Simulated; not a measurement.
Bk66+, 31 electrons, occupied as [Ar] 3d10 4s2 4p1.

Calculated with a radial shooting solver on a logarithmic mesh with Libxc functionals: scalar-relativistic Kohn-Sham, BLYP, spin-polarised, spherical densities, finite nucleus; open shells are filled with parallel spins first (spin-orbit coupling, left out, can overturn this in heavy ions); Fermi nuclear charge, rms radius 5.82 fm (estimated from 0.836 A^(1/3) + 0.57 fm).

Energy parts (hartree):
part                       energy
total                 -28153.2755
kinetic                34573.2957
electron-nucleus      -66636.3982
Hartree                 4262.5329
exchange-correlation    -352.7059

Orbitals (lengths in bohr, moments of r in powers of bohr; r(90%) holds 90 % of the orbital's charge):
orbital	occ.	eigenvalue (hartree)	<r^4>	r(90%)	<1/r>	<r>
1s up	1	-5010.791	1.470e-07	0.0235	135.3	0.01260
1s down	1	-5010.729	1.470e-07	0.0235	135.3	0.01260
2s up	1	-1081.186	0.00001941	0.0826	31.99	0.05274
2s down	1	-1081.152	0.00001940	0.0826	31.99	0.05274
2p up	3	-909.8933	0.00001859	0.0816	25.92	0.04986
2p down	3	-909.8427	0.00001859	0.0816	25.92	0.04986
3s up	1	-384.7817	0.0006350	0.197	11.95	0.1342
3s down	1	-384.7232	0.0006345	0.197	11.95	0.1342
3p up	3	-337.1452	0.0007636	0.207	10.27	0.1386
3p down	3	-337.0784	0.0007626	0.207	10.27	0.1385
3d up	5	-300.8698	0.0005685	0.193	9.467	0.1256
3d down	5	-300.8095	0.0005677	0.193	9.468	0.1256
4s up	1	-190.4011	0.008573	0.374	5.871	0.2644
4s down	1	-190.0631	0.008565	0.374	5.877	0.2642
4p up	1	-172.4503	0.01063	0.395	5.240	0.2773
4p down	0	-172.1007	0.01063	0.395	5.243	0.2772

The highest occupied level is 4p up at -4692.6 eV. The electron density at the nucleus is 1.057e+07 e/bohr^3 (large components only).

Timing: the run behind this took 0.18 s on one thread (processor not recorded).
